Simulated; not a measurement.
Results at the PBE0-D4/def2-TZVP geometry: HOMO energy (B3LYP/def2-TZVPP) -8.70 eV; LUMO energy (PBE/def2-TZVPP) -0.27 eV; LUMO energy (PBE0/def2-TZVPP) 0.59 eV.

Each molecule was computed in one conformer, which needn't be the lowest.

(1) Which molecule gave them?
A. `Cl[CH]1[Zn][GeH2]1`
B. `OCBO[SiH3]`
C. `C[SiH2]OC(F)F`
D. `OC(F)([SiH3])CF`

Answers

(1) C. The others give `Cl[CH]1[Zn][GeH2]1`: -5.84, -3.77, -3.15; `OCBO[SiH3]`: -7.58, -1.24, -0.21; `OC(F)([SiH3])CF`: -8.51, -0.58, 0.36.

B3LYP here is the variant with VWN-RPA as its local correlation; programs differ in this.

Wall-clock time of a run on species here: PBE0-D4/def2-TZVP vibrational analysis, 1.8 min. It ran on 4 threads (processor not recorded). Development build of the program.
